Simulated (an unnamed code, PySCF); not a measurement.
Singlet and triplet states: GeXY, Y = hydroxy. All species are isolated molecules in the gas phase. One relaxed conformer stands for each species; it need not be the lowest. Strings in code marks are SMILES.

Quantity: adiabatic spin-state energy, in kcal/mol. For a triplet the (2e,2o) space is a single restricted open-shell determinant. Coupled cluster starts from unrestricted HF for open shells and from restricted HF for singlets.

Level 1: frozen-core fic-MRCISD+Q@CASSCF(2e,2o)/cc-pVTZ // B3LYP-D3(BJ)/def2-TZVP (unnamed code)
Level 2: HSE06/cc-pVTZ // B3LYP-D3(BJ)/def2-TZVP (unnamed code)
Level 3: B3LYP/6-311+G** (LANL2DZ on Ge) // B3LYP-D3(BJ)/def2-TZVP (PySCF)
Level 4: HF/3-21G // B3LYP-D3(BJ)/def2-TZVP (PySCF)

```json
[
 {"species": "`N#[C][Ge][OH]`: multiplicity 3 minus multiplicity 1", "level 1": "54.9", "level 2": "51.3", "level 3": "52.6", "level 4": "40.6"},
 {"species": "`[NH2][Ge][OH]`: multiplicity 3 minus multiplicity 1", "level 1": "63.5", "level 2": "…", "level 3": "60.7", "level 4": "…"},
 {"species": "`[C-]#[N+][Ge][OH]`: multiplicity 3 minus multiplicity 1", "level 1": "66.2", "level 2": "62.5", "level 3": "63.4", "level 4": "…"},
 {"species": "`[OH][GeH]`: multiplicity 3 minus multiplicity 1", "level 1": "43.1", "level 2": "40.2", "level 3": "41.3", "level 4": "…"},
 {"species": "`[BH2][Ge][OH]`: multiplicity 3 minus multiplicity 1", "level 1": "14.3", "level 2": "…", "level 3": "10.8", "level 4": "7.06"}
]
```

Fill in the missing entries.


- `[NH2][Ge][OH]`: multiplicity 3 minus multiplicity 1, level 2: 58.8
- `[NH2][Ge][OH]`: multiplicity 3 minus multiplicity 1, level 4: 56.6
- `[C-]#[N+][Ge][OH]`: multiplicity 3 minus multiplicity 1, level 4: 52.7
- `[OH][GeH]`: multiplicity 3 minus multiplicity 1, level 4: 29.4
- `[BH2][Ge][OH]`: multiplicity 3 minus multiplicity 1, level 2: 7.87
